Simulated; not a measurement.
The structure below was handed to an optimiser as a first guess. C3H6Ge (intended: SMILES [GeH3][C]1=CC1), H9 moved onto Ge1.

```xyz
10

Ge     1.4537     0.0746    -0.0658
C     -0.4639     0.0618    -0.1372
C     -1.7261     0.7500    -0.3353
C     -1.6834    -0.6167    -0.0371
H      2.0141    -0.9050    -1.1282
H      1.9185    -0.3685     1.3448
H      1.9698     1.5069    -0.3566
H     -2.2848     1.6534    -0.5529
H      0.7804    -1.2933     0.2647
H     -1.9784    -0.8631     1.0035
```
Charge 0, spin multiplicity 1.

### Question
What does the optimisation end at, by PBE0/def2-TZVP, restricted?

### Answer
After 35 energy evaluations the energy has fallen by 448.0 kJ/mol and it ends as separated GeH4 + C3H2 (closest contact C2···H6 3.4 Å), SMILES [C]1C=C1.[GeH4] (germane and singlet cyclopropenylidene, with the carbene centre at C2). Against the start: No longer counted as bonds: Ge1–C2 (1.92 → 3.51 Å). The end point (C1): very flat minimum (lowest mode 5i cm⁻¹; its symmetry is not resolved).

Final geometry:
```xyz
10

Ge     2.3026    -0.4068    -0.2575
C     -1.1385     0.1928     0.1251
C     -2.2978     0.9612    -0.1049
C     -2.4143    -0.1285     0.6317
H      3.8152    -0.6716    -0.4207
H      2.0102    -0.1917     1.2312
H      1.9447     0.8454    -1.0649
H     -2.7407     1.8306    -0.5673
H      1.5410    -1.6268    -0.7862
H     -3.0226    -0.8045     1.2136
```

Another start of this set ends 345.8 kJ/mol lower at this level (bonds 1 C–C, 2 C–Ge, 6 C–H; Cs). Distances between the pieces and their soft modes are only loosely converged. Bonds are judged by distance (1.2 times the sum of covalent radii, 1.32 for bridging hydrogen, 1.5 where pieces are held stiffly; atoms across a flat four-ring of two O, N, S or halogen bridges, and doubly bridged s-block atoms, are not joined).
